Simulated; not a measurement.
Exchange energies: the exact (Fock) value of the Kohn-Sham orbitals and density-functional approximations, in hartree. Species: Mt4+ [Rn] 5f14 6d5; Ne3+ [He] 2s2 2p3; Rg [Rn] 5f14 6d10 7s1. Calculated with a radial shooting solver on a logarithmic mesh with Libxc functionals: non-relativistic Kohn-Sham, PBE, spin-polarised, spherical densities, point nucleus. Every spin shell is full or empty, so the densities are truly spherical. Functionals are evaluated on that one density, not self-consistently.

| functional | Mt4+ | Ne3+ | Rg |
|---|---|---|---|
| exact | -568.731 | -10.4797 | -586.915 |
| LDA | -549.79 | -9.4155 | -567.58 |
| B88 | -568.85 | -10.458 | -587.04 |
| PBE | -566.71 | -10.386 | -584.85 |
| revPBE | -567.09 | -10.467 | -585.22 |
| PW91 | -568.75 | -10.426 | -586.95 |
| SOGGA | -559.54 | -10.010 | -577.52 |
| B86b | -568.42 | -10.463 | -586.60 |
| TPSS | -565.78 | -10.504 | -583.85 |
| r2SCAN | -567.22 | -10.466 | -585.33 |
| MVS | -568.82 | -10.445 | -586.95 |

Cost: 3 timed runs behind this took 0.14 to 0.54 s of wall time each, on one thread (processor not recorded).
